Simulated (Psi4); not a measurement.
F5OSi2, charge +1, singlet, at a GFN2-xTB geometry (a state made from the parent by changing its charge); BLYP/6-31G in Psi4 1.11.

Psi4 was given this input:
```
memory 2 GB

molecule {
1 1
F     2.52606078   -1.37086300    0.02894850
Si    1.70176442   -0.09884788   -0.25710562
F     2.52661788    1.08525068   -0.80212720
O     0.18977951   -0.01893190   -0.02059400
Si   -1.49023487    0.08533980    0.22694552
F    -1.61934745    1.12209187    1.37565605
F    -1.90269883   -1.36080255    0.61210987
F    -2.02837124    0.56216390   -1.14936577
}

set {
  basis 6-31g
  scf_initial_accelerator none
}

energy('blyp')
print_variables()
```

What does Psi4 print? Leave out banner, timings and long lists.


```
   => Loading Basis Set <=

    Name: 6-31G
    Role: ORBITAL
    Keyword: BASIS

         ---------------------------------------------------------
                                   SCF
               by Justin Turney, Rob Parrish, Andy Simmonett
                          and Daniel G. A. Smith
                              RKS Reference
         ---------------------------------------------------------

  ==> Geometry <==

    Molecular point group: c1
    Full point group: C1

    Geometry (in Angstrom), charge = 1, multiplicity = 1:

       Center              X                  Y                   Z               Mass
    ------------   -----------------  -----------------  -----------------  -----------------
         F            2.529072565270    -1.371091751702     0.028553646047    18.998403162730
         SI           1.704776205270    -0.099076631702    -0.257500473953    27.976926534650
         F            2.529629665270     1.085021928298    -0.802522053953    18.998403162730
         O            0.192791295270    -0.019160651702    -0.020988853953    15.994914619570
         SI          -1.487223084730     0.085111048298     0.226550666047    27.976926534650
         F           -1.616335664730     1.121863118298     1.375261196047    18.998403162730
         F           -1.899687044730    -1.361031301702     0.611715016047    18.998403162730
         F           -2.025359454730     0.561935148298    -1.149760623953    18.998403162730

  Running in c1 symmetry.

  Rotational constants: A =      0.08704  B =      0.02547  C =      0.02324 [cm^-1]
  Rotational constants: A =   2609.29575  B =    763.60757  C =    696.85059 [MHz]
  Nuclear repulsion =  595.170320217100084

  Charge       = 1
  Multiplicity = 1
  Electrons    = 80
  Nalpha       = 40
  Nbeta        = 40

  ==> Algorithm <==

  SCF Algorithm Type is DF.
  DIIS enabled.
  MOM disabled.
  Fractional occupation disabled.
  Guess Type is SAD.
  Energy threshold   = 1.00e-06
  Density threshold  = 1.00e-06
  Integral threshold = 1.00e-12

  ==> Primary Basis <==

  Basis Set: 6-31G
    Blend: 6-31G
    Number of shells: 44
    Number of basis functions: 80
    Number of Cartesian functions: 80
    Spherical Harmonics?: false
    Max angular momentum: 1

  ==> DFT Potential <==

   => LibXC <=

    Version 7.1.2
    S. Lehtola, C. Steigemann, M. J. T. Oliveira, and M. A. L. Marques,  SoftwareX 7, 1–5 (2018) (10.1016/j.softx.2017.11.002)

   => Composite Functional: BLYP <=

    BLYP GGA Exchange-Correlation Functional

    P.J. Stephens et. al., J. Phys. Chem., 98, 11623-11627, 1994
    B. Miehlich et. al., Chem. Phys. Lett., 157(3), 200-206 1989

    Deriv               =              1
    GGA                 =           TRUE
    Meta                =          FALSE

    Exchange Hybrid     =          FALSE
    MP2 Hybrid          =          FALSE

   => Exchange Functionals <=

    1.0000     XC_GGA_X_B88

   => Correlation Functionals <=

    1.0000     XC_GGA_C_LYP

   => LibXC Density Thresholds  <==

    XC_GGA_C_LYP:  1.00E-14
    XC_GGA_X_B88:  1.00E-15

   => Molecular Quadrature <=

    Radial Scheme          =       TREUTLER
    Pruning Scheme         =           NONE
    Nuclear Scheme         =       TREUTLER

    Blocking Scheme        =         OCTREE
    BS radius alpha        =              1
    Pruning alpha          =              1
    Radial Points          =             75
    Spherical Points       =            302
    Total Points           =         172292
    Total Blocks           =           1329
    Max Points             =            256
    Max Functions          =             70
    Weights Tolerance      =       1.00E-15

   => Loading Basis Set <=

    Name: (6-31G AUX)
    Role: JKFIT
    Keyword: DF_BASIS_SCF

  ==> Integral Setup <==

  SCF_SUBTYPE=INCORE selected. In-core MEM_DF algorithm will be used.
  Using in-core AOs.

  ==> MemDFJK: Density-Fitted J/K Matrices <==

    J tasked:                   Yes
    K tasked:                    No
    wK tasked:                   No
    Algorithm:                 Core
    Schwarz Cutoff:           1E-12
    Mask sparsity (%):      10.6250
    Fitting Condition:        1E-10

   => Auxiliary Basis Set <=

  Basis Set: (6-31G AUX)
    Blend: CC-PVDZ-JKFIT
    Number of shells: 216
    Number of basis functions: 746
    Number of Cartesian functions: 746
    Spherical Harmonics?: false
    Max angular momentum: 3

  Minimum eigenvalue in the overlap matrix is 3.5237921584E-02.
  Reciprocal condition number of the overlap matrix is 9.0024456901E-03.
    Using symmetric orthogonalization.

  ==> Pre-Iterations <==

  SCF Guess: Superposition of Atomic Densities via on-the-fly atomic UHF (no occupation information).

   -------------------------
    Irrep   Nso     Nmo
   -------------------------
     A         80      80
   -------------------------
    Total      80      80
   -------------------------

  ==> Iterations <==

                           Total Energy        Delta E     RMS |[F,P]|

   @DF-RKS iter SAD: -1153.21328391080920   -1.15321e+03   0.00000e+00
   @DF-RKS iter   1: -1152.59542082744747    6.17863e-01   1.38996e-02 DIIS
   @DF-RKS iter   2: -1150.93126159439203    1.66416e+00   2.83754e-02 DIIS
   @DF-RKS iter   3: -1152.96448846872954   -2.03323e+00   5.51117e-03 DIIS
   @DF-RKS iter   4: -1153.03730124365438   -7.28128e-02   1.76812e-03 DIIS
   @DF-RKS iter   5: -1153.04396426986318   -6.66303e-03   3.20424e-04 DIIS
   @DF-RKS iter   6: -1153.04430937904340   -3.45109e-04   1.88082e-04 DIIS
   @DF-RKS iter   7: -1153.04438304597352   -7.36669e-05   3.98228e-05 DIIS
   @DF-RKS iter   8: -1153.04438729816752   -4.25219e-06   4.31327e-06 DIIS
   @DF-RKS iter   9: -1153.04438733562984   -3.74623e-08   2.26789e-06 DIIS
   @DF-RKS iter  10: -1153.04438734660039   -1.09706e-08   2.31519e-07 DIIS
  Energy and wave function converged.

  ==> Post-Iterations <==

   Electrons on quadrature grid:
      Ntotal   =   80.0000927374 ; deviation = 9.274e-05

    Orbital Energies [Eh]
    ---------------------

    Doubly Occupied:

[...]
      40A     -0.554467

    Virtual:

[...]
      80A      1.855792

    Final Occupation by Irrep:
              A
    DOCC [    40 ]
    NA   [    40 ]
    NB   [    40 ]

  @DF-RKS Final Energy: -1153.04438734660039

   => Energetics <=

    Nuclear Repulsion Energy =            595.1703202171000839
    One-Electron Energy =               -2767.0651754963460007
    Two-Electron Energy =                1121.6192733058755948
    DFT Exchange-Correlation Energy =    -102.7688053732300801
    Empirical Dispersion Energy =           0.0000000000000000
    VV10 Nonlocal Energy =                  0.0000000000000000
    Total Energy =                      -1153.0443873466003879

Computation Completed

Properties will be evaluated at   0.000000,   0.000000,   0.000000 [a0]

Properties computed using the SCF density matrix

 Multipole Moments:

 ------------------------------------------------------------------------------------
     Multipole            Electronic (a.u.)      Nuclear  (a.u.)        Total (a.u.)
 ------------------------------------------------------------------------------------

 L = 1.  Multiply by 2.5417464519 to convert [e a0] to [Debye]
 Dipole X            :          1.2063359            0.4610075            1.6673434
 Dipole Y            :         -0.0616145           -0.0350149           -0.0966294
 Dipole Z            :         -0.1898637           -0.0604401           -0.2503038
 Magnitude           :                                                    1.6887934

 ------------------------------------------------------------------------------------

  Variable Map:
  ----------------------------------------------------------------------------
[...]
  Array Variable Map:
  ----------------------------------------------------------------------------
[...]
[...]
```
